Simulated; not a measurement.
The numbers below are computed, except where a source is named.
Problem. Es LXXXVIII, 12 electrons, occupied as [Ne] 3s2 (the NIST ground configuration). Level of theory: Dirac Kohn-Sham, LB94 model potential, spin-unpolarised, spherical densities, finite nucleus; Fermi nuclear charge, rms radius 5.85 fm (estimated from 0.836 A^(1/3) + 0.57 fm) (a radial shooting solver on a logarithmic mesh with Libxc functionals). Some entries of the table are withheld. Estimate them.

orbital  occ.  eigenvalue (hartree)  <r> (bohr)  <1/r> (bohr^-1)
1s1/2       2             -5451.284     0.01218            140.8
2s1/2       2             -1308.108     0.04969            36.67
2p1/2       2             -1282.375     0.03966              (1)
2p3/2       4             -1071.649     0.05055              (2)
3s1/2       2             -533.8101      0.1223            14.34
3p1/2       0             -524.9682         (3)            14.31
3p3/2       0             -466.0670         (4)            11.06
4s1/2       0                   (5)      0.2292            7.437

Solution. 
(1) 2p1/2 <1/r> (bohr^-1): 36.73
(2) 2p3/2 <1/r> (bohr^-1): 25.20
(3) 3p1/2 <r> (bohr): 0.1131
(4) 3p3/2 <r> (bohr): 0.1294
(5) 4s1/2 eigenvalue (hartree): -286.1138

Cost: the calculation behind this needed 0.07 s of wall time on one thread (processor not recorded).
